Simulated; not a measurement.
`C[As](C)[SiH3]` + `[CH3][Ge][OH]` → `[CH3][Ge][O][SiH3]` + `C[AsH]C`  (cleavage of the Si–As bond)

Isolated molecules relaxed with PBE0-D4/def2-TZVP; ΔE leaves out vibrations. CCSD(T)/CBS is the MP2 limit (def2-TZVPP, def2-QZVPP) plus CCSD(T) − MP2 in def2-TZVPP, frozen cores. Functionals use def2-TZVPP. B3LYP here is the variant with VWN-RPA as its local correlation; programs differ in this. HSE06 is defined as in plane-wave codes. For As, Ge outer-core shells are correlated without core-valence functions, which leaves a few kJ/mol of doubt a bond. Scalar relativity is left out up to krypton. Each species was taken in one conformer, which may not be the lowest.

**Question.** Is it downhill or uphill in electronic energy at CCSD(T)/CBS, and by how much? (An estimate is asked.)

**Answer.** The calculation gave: Downhill: ΔE = -16.9 kcal/mol.

**Question.** What do these levels give: revPBE-D4, B97M-V, r2SCANh-D4, PBE, BLYP, B3LYP, r2SCANh, HSE06, CAM-B3LYP, HF/def2-SVP, CCSD(T)/def2-TZVPP, MP2/CBS(def2)? (An estimate is asked.)

**Answer.** The calculation gave: revPBE-D4 -11.5, B97M-V -17.8, r2SCANh-D4 -16.1, PBE -12.6, BLYP -17.1, B3LYP -18.2, r2SCANh -16.3, HSE06 -14.3, CAM-B3LYP -19.6, HF/def2-SVP -22.8, CCSD(T)/def2-TZVPP -17.4, MP2/CBS(def2) -16.9 kcal/mol.

Largest T1 diagnostic among the species: 0.014.

From BLYP to BHLYP (50 % exact exchange), in def2-TZVPP and without D4, ΔE moves by −3.5 kcal/mol. In def2-TZVPP, CCSD(T) changes the Hartree–Fock value by +6.9 kcal/mol (the triples alone add +1.1 kcal/mol) and MP2 changes it by +6.9 kcal/mol. The D4 term adds +1.2 kcal/mol with B3LYP and +0.7 kcal/mol with PBE0; it sums over pairs of atoms, weighted by their polarisabilities, and B3LYP, whose exchange is more repulsive, gets the larger term.

Wall-clock times of runs on species here (7 to 13 atoms): revPBE-D4/def2-TZVPP single point (4 runs), 2.2 to 3.6 s each; PBE0-D4/def2-TZVPP single point (4 runs), 3.2 to 6.5 s each; CCSD(T)/def2-SVP single point (4 runs), 6 to 15 s each; B97M-V/def2-TZVPP single point (4 runs), 8 to 15 s each; PBE0-D4/def2-TZVP relaxation (4 runs), 24 to 70 s each; PBE0-D4/def2-TZVP vibrational analysis (4 runs), 2.5 to 7.9 min each. They ran on 2 to 4 threads (processor not recorded). The program was a development build.
